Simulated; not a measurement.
Harmonic frequencies (cm⁻¹) at PBE0-D4/def2-TZVP from the program: 109, 121, 176, 269, 481, 583, 603, 646, 714, 865, 873, 1090, 1119, 1221, 1401, 1432, 1737, 2004, 3096, 3472, 3588.

Each molecule was computed in one conformer, which needn't be the lowest.

Problem. Which molecule is it?
A. `N=C[NH][AlH][F]`
B. `N=[C](N)[AlH][F]`
C. `OB1C=N[SiH2]1`
D. `C#C[NH][SnH3]`

Solution. A.

Wall times of runs on species here: PBE0-D4/def2-TZVP vibrational analysis (4 runs), 2.3 to 3.4 min each. They ran on 2 threads of various AMD EPYC and Arm Neoverse processors. Shared hosts; development build.
